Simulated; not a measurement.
Born–Oppenheimer molecular dynamics of C2H9NOSi2 (15 atoms, charge 0, multiplicity 1). It goes on from the last frame of an earlier run, with new velocities.

Method: RKS PBE0-D4/STO-3G.

```yaml
ensemble: NVT, Langevin thermostat
time_step: 0.25 fs
steps_asked: 166
set_temperature: 700 K
friction: 0.02 /fs
masses: H 10 u
seed: 669419
```

Frames 0.25 fs apart, positions in Å, forces in eV/Å.

Velocities at 27.5 fs (Å/ps):

```
C 1.42 7.12 -5.47
N -4.74 -5.48 8.44
Si -7.77 -0.70 -1.36
O -2.88 2.98 7.68
Si 0.40 -4.30 2.91
C -9.06 5.96 11.48
H -4.79 12.66 -11.90
H -2.81 -3.74 11.85
H 0.63 9.39 -9.92
H 6.68 9.03 -6.21
H -0.84 10.70 -10.57
H 4.17 -2.62 -0.43
H -6.66 9.70 7.75
H -6.07 -0.95 6.31
H 3.63 8.32 4.61
```

```xyz
15
Properties=species:S:1:pos:R:3:forces:R:3 time_fs=27.5 energy_less_start_eV=0.571 T=646
C -1.838 0.639 1.657 -0.18 0.56 -0.57
N -1.239 -0.477 1.411 0.57 -0.68 -2.40
Si -0.979 -0.740 -0.555 -1.26 0.28 3.18
O -1.520 -2.355 -0.686 -1.58 1.48 -1.44
Si 1.204 -0.320 -0.904 0.43 -1.50 0.07
C 1.791 1.251 -0.042 1.37 -2.07 0.81
H -2.111 1.398 0.875 -0.15 -0.12 0.69
H -2.117 0.891 2.699 0.05 0.18 -0.10
H -2.021 0.072 -1.199 0.59 -0.21 -0.02
H -0.785 -2.856 -0.294 1.81 -1.54 1.07
H 1.360 -0.170 -2.328 0.18 0.22 -0.12
H 1.959 -1.597 -0.579 -0.68 1.56 -0.06
H 2.878 1.304 -0.249 -0.45 0.28 0.38
H 1.625 1.268 1.066 0.02 0.09 -1.18
H 1.327 2.059 -0.544 -0.73 1.48 -0.30
15
Properties=species:S:1:pos:R:3:forces:R:3 time_fs=27.8 energy_less_start_eV=0.579 T=617
C -1.837 0.641 1.656 -0.21 0.53 -0.46
N -1.240 -0.478 1.413 0.52 -0.56 -2.44
Si -0.980 -0.740 -0.555 -1.22 0.32 3.18
O -1.520 -2.355 -0.685 -1.60 1.44 -1.45
Si 1.204 -0.321 -0.903 0.42 -1.43 -0.01
C 1.789 1.252 -0.039 1.42 -2.11 0.72
H -2.112 1.401 0.872 -0.11 -0.18 0.75
H -2.118 0.890 2.702 0.08 0.18 -0.24
H -2.021 0.074 -1.202 0.60 -0.23 0.00
H -0.783 -2.854 -0.295 1.82 -1.55 1.06
H 1.360 -0.167 -2.331 0.18 0.20 -0.02
H 1.960 -1.597 -0.579 -0.68 1.56 -0.06
H 2.876 1.307 -0.247 -0.47 0.26 0.40
H 1.623 1.268 1.068 0.00 0.10 -1.13
H 1.327 2.061 -0.543 -0.75 1.47 -0.29
15
Properties=species:S:1:pos:R:3:forces:R:3 time_fs=28.0 energy_less_start_eV=0.587 T=630
C -1.837 0.643 1.654 -0.23 0.49 -0.34
N -1.241 -0.480 1.415 0.48 -0.45 -2.48
Si -0.982 -0.740 -0.555 -1.17 0.37 3.19
O -1.521 -2.354 -0.683 -1.62 1.40 -1.45
Si 1.204 -0.322 -0.902 0.40 -1.35 -0.10
C 1.787 1.254 -0.036 1.45 -2.15 0.62
H -2.113 1.404 0.869 -0.08 -0.25 0.81
H -2.118 0.888 2.705 0.11 0.19 -0.39
H -2.021 0.076 -1.204 0.61 -0.25 0.02
H -0.782 -2.852 -0.296 1.82 -1.55 1.05
H 1.359 -0.165 -2.334 0.17 0.18 0.08
H 1.961 -1.598 -0.579 -0.68 1.56 -0.06
H 2.874 1.309 -0.245 -0.47 0.25 0.41
H 1.621 1.267 1.069 -0.01 0.12 -1.08
H 1.329 2.063 -0.542 -0.77 1.46 -0.28
15
Properties=species:S:1:pos:R:3:forces:R:3 time_fs=28.2 energy_less_start_eV=0.597 T=674
C -1.836 0.645 1.653 -0.25 0.44 -0.22
N -1.242 -0.481 1.417 0.42 -0.33 -2.52
Si -0.984 -0.741 -0.555 -1.12 0.44 3.19
O -1.522 -2.353 -0.681 -1.62 1.33 -1.45
Si 1.205 -0.323 -0.902 0.38 -1.29 -0.17
C 1.785 1.255 -0.033 1.50 -2.18 0.51
H -2.114 1.408 0.867 -0.05 -0.31 0.86
H -2.119 0.887 2.708 0.14 0.19 -0.53
H -2.021 0.078 -1.207 0.62 -0.27 0.04
H -0.780 -2.850 -0.298 1.80 -1.55 1.04
H 1.359 -0.162 -2.337 0.16 0.17 0.18
H 1.962 -1.599 -0.580 -0.67 1.55 -0.06
H 2.873 1.311 -0.243 -0.48 0.23 0.43
H 1.620 1.267 1.070 -0.03 0.13 -1.02
H 1.330 2.066 -0.541 -0.79 1.44 -0.26
15
Properties=species:S:1:pos:R:3:forces:R:3 time_fs=28.5 energy_less_start_eV=0.607 T=657
C -1.836 0.646 1.652 -0.27 0.39 -0.10
N -1.243 -0.483 1.419 0.38 -0.21 -2.56
Si -0.986 -0.741 -0.555 -1.07 0.51 3.18
O -1.523 -2.352 -0.679 -1.61 1.25 -1.44
Si 1.205 -0.324 -0.901 0.35 -1.23 -0.25
C 1.782 1.256 -0.031 1.56 -2.20 0.39
H -2.115 1.411 0.864 -0.02 -0.36 0.90
H -2.120 0.886 2.711 0.17 0.19 -0.67
H -2.021 0.080 -1.210 0.63 -0.29 0.06
H -0.778 -2.848 -0.299 1.77 -1.53 1.01
H 1.358 -0.159 -2.340 0.16 0.15 0.28
H 1.962 -1.600 -0.580 -0.67 1.55 -0.06
H 2.870 1.313 -0.241 -0.50 0.21 0.44
H 1.618 1.266 1.071 -0.05 0.14 -0.94
H 1.332 2.068 -0.540 -0.81 1.42 -0.25
15
Properties=species:S:1:pos:R:3:forces:R:3 time_fs=28.8 energy_less_start_eV=0.618 T=657
C -1.835 0.648 1.650 -0.30 0.34 0.05
N -1.245 -0.485 1.421 0.34 -0.10 -2.61
Si -0.988 -0.742 -0.555 -1.02 0.58 3.17
O -1.525 -2.351 -0.677 -1.58 1.16 -1.42
Si 1.205 -0.325 -0.901 0.32 -1.17 -0.32
C 1.780 1.257 -0.028 1.60 -2.22 0.26
H -2.116 1.413 0.862 0.01 -0.40 0.94
H -2.122 0.885 2.713 0.20 0.19 -0.81
H -2.021 0.082 -1.213 0.64 -0.31 0.08
H -0.776 -2.846 -0.300 1.72 -1.50 0.98
H 1.358 -0.156 -2.343 0.15 0.13 0.38
H 1.963 -1.601 -0.580 -0.67 1.56 -0.06
H 2.869 1.315 -0.238 -0.51 0.20 0.45
H 1.617 1.266 1.072 -0.07 0.16 -0.86
H 1.333 2.071 -0.539 -0.83 1.40 -0.23
15
Properties=species:S:1:pos:R:3:forces:R:3 time_fs=29.0 energy_less_start_eV=0.630 T=677
C -1.835 0.649 1.648 -0.33 0.29 0.21
N -1.246 -0.486 1.422 0.30 0.01 -2.65
Si -0.990 -0.742 -0.555 -0.98 0.65 3.16
O -1.526 -2.350 -0.675 -1.55 1.06 -1.39
Si 1.205 -0.326 -0.900 0.31 -1.11 -0.40
C 1.778 1.258 -0.025 1.63 -2.23 0.14
H -2.117 1.416 0.859 0.04 -0.44 0.97
H -2.123 0.884 2.716 0.23 0.19 -0.97
H -2.021 0.084 -1.217 0.66 -0.34 0.11
H -0.774 -2.845 -0.301 1.67 -1.47 0.95
H 1.358 -0.153 -2.346 0.14 0.11 0.47
H 1.964 -1.601 -0.580 -0.67 1.56 -0.07
H 2.867 1.317 -0.235 -0.51 0.18 0.46
H 1.616 1.265 1.073 -0.09 0.17 -0.78
H 1.335 2.073 -0.538 -0.85 1.37 -0.21
15
Properties=species:S:1:pos:R:3:forces:R:3 time_fs=29.2 energy_less_start_eV=0.643 T=651
C -1.834 0.651 1.646 -0.35 0.22 0.36
N -1.247 -0.488 1.424 0.25 0.13 -2.68
Si -0.992 -0.743 -0.554 -0.94 0.72 3.14
O -1.527 -2.348 -0.673 -1.51 0.96 -1.37
Si 1.205 -0.327 -0.899 0.30 -1.04 -0.47
C 1.776 1.258 -0.022 1.64 -2.24 0.02
H -2.118 1.419 0.857 0.06 -0.48 0.99
H -2.124 0.883 2.719 0.27 0.20 -1.12
H -2.021 0.086 -1.221 0.68 -0.36 0.14
H -0.772 -2.843 -0.302 1.60 -1.44 0.91
H 1.357 -0.151 -2.349 0.14 0.09 0.57
H 1.965 -1.602 -0.580 -0.67 1.55 -0.07
H 2.865 1.319 -0.233 -0.49 0.16 0.47
H 1.615 1.264 1.073 -0.11 0.18 -0.71
H 1.337 2.076 -0.537 -0.85 1.34 -0.18
15
Properties=species:S:1:pos:R:3:forces:R:3 time_fs=29.5 energy_less_start_eV=0.655 T=645
C -1.834 0.653 1.644 -0.35 0.12 0.51
N -1.248 -0.490 1.425 0.18 0.28 -2.70
Si -0.994 -0.743 -0.554 -0.90 0.80 3.12
O -1.529 -2.347 -0.671 -1.45 0.84 -1.34
Si 1.205 -0.328 -0.899 0.28 -0.97 -0.55
C 1.775 1.259 -0.019 1.62 -2.24 -0.09
H -2.119 1.421 0.855 0.08 -0.51 1.01
H -2.125 0.882 2.722 0.30 0.20 -1.26
H -2.020 0.088 -1.225 0.70 -0.39 0.17
H -0.770 -2.842 -0.303 1.52 -1.39 0.86
H 1.357 -0.148 -2.352 0.13 0.07 0.67
H 1.965 -1.602 -0.580 -0.66 1.55 -0.07
H 2.863 1.321 -0.230 -0.47 0.15 0.47
H 1.613 1.263 1.075 -0.12 0.19 -0.66
H 1.338 2.078 -0.536 -0.86 1.30 -0.15
15
Properties=species:S:1:pos:R:3:forces:R:3 time_fs=29.8 energy_less_start_eV=0.666 T=629
C -1.834 0.655 1.642 -0.33 -0.01 0.66
N -1.249 -0.492 1.426 0.11 0.45 -2.72
Si -0.996 -0.744 -0.554 -0.86 0.88 3.10
O -1.530 -2.346 -0.669 -1.37 0.71 -1.30
Si 1.205 -0.329 -0.898 0.26 -0.90 -0.62
C 1.774 1.260 -0.017 1.57 -2.22 -0.20
H -2.120 1.424 0.853 0.10 -0.53 1.02
H -2.126 0.882 2.725 0.33 0.20 -1.39
H -2.020 0.091 -1.229 0.71 -0.42 0.20
H -0.768 -2.841 -0.304 1.42 -1.32 0.81
H 1.357 -0.144 -2.355 0.12 0.05 0.76
H 1.966 -1.603 -0.580 -0.65 1.53 -0.07
H 2.861 1.323 -0.227 -0.42 0.13 0.48
H 1.612 1.262 1.076 -0.14 0.21 -0.60
H 1.340 2.081 -0.535 -0.85 1.24 -0.11
15
Properties=species:S:1:pos:R:3:forces:R:3 time_fs=30.0 energy_less_start_eV=0.677 T=616
C -1.834 0.657 1.640 -0.30 -0.15 0.81
N -1.250 -0.493 1.427 0.04 0.62 -2.74
Si -0.998 -0.744 -0.554 -0.81 0.96 3.07
O -1.532 -2.345 -0.667 -1.30 0.58 -1.26
Si 1.205 -0.330 -0.897 0.24 -0.82 -0.69
C 1.774 1.260 -0.014 1.50 -2.18 -0.31
H -2.121 1.426 0.851 0.11 -0.54 1.02
H -2.127 0.880 2.727 0.35 0.21 -1.53
H -2.020 0.093 -1.232 0.73 -0.44 0.22
H -0.765 -2.840 -0.304 1.32 -1.27 0.76
H 1.357 -0.141 -2.358 0.12 0.02 0.84
H 1.966 -1.603 -0.580 -0.64 1.52 -0.07
H 2.859 1.324 -0.224 -0.36 0.12 0.48
H 1.611 1.260 1.077 -0.15 0.22 -0.55
H 1.341 2.083 -0.535 -0.84 1.16 -0.06
15
Properties=species:S:1:pos:R:3:forces:R:3 time_fs=30.2 energy_less_start_eV=0.689 T=593
C -1.834 0.658 1.637 -0.28 -0.30 0.97
N -1.251 -0.495 1.427 -0.03 0.78 -2.75
Si -1.000 -0.744 -0.553 -0.76 1.04 3.04
O -1.533 -2.344 -0.665 -1.23 0.46 -1.22
Si 1.205 -0.331 -0.897 0.22 -0.75 -0.75
C 1.773 1.260 -0.011 1.43 -2.14 -0.43
H -2.122 1.428 0.850 0.12 -0.55 1.01
H -2.128 0.879 2.729 0.38 0.21 -1.65
H -2.019 0.095 -1.236 0.74 -0.47 0.25
H -0.763 -2.839 -0.305 1.23 -1.21 0.71
H 1.357 -0.138 -2.360 0.11 0.00 0.93
H 1.966 -1.603 -0.579 -0.64 1.50 -0.07
H 2.857 1.326 -0.222 -0.31 0.10 0.47
H 1.611 1.259 1.079 -0.16 0.23 -0.50
H 1.342 2.086 -0.534 -0.82 1.08 -0.01
```

Of the whole run (42 fs, mean temperature of the second half 591 K): The mean temperature of the second half is 16 % below the set value. A run of 0.042 ps of so small a system gives no equilibrium averages. Limits of this set-up: minimal basis.

Run time: 6 min on 1 thread of Arm Neoverse V2 (shared host), peak memory 0.23 GiB.
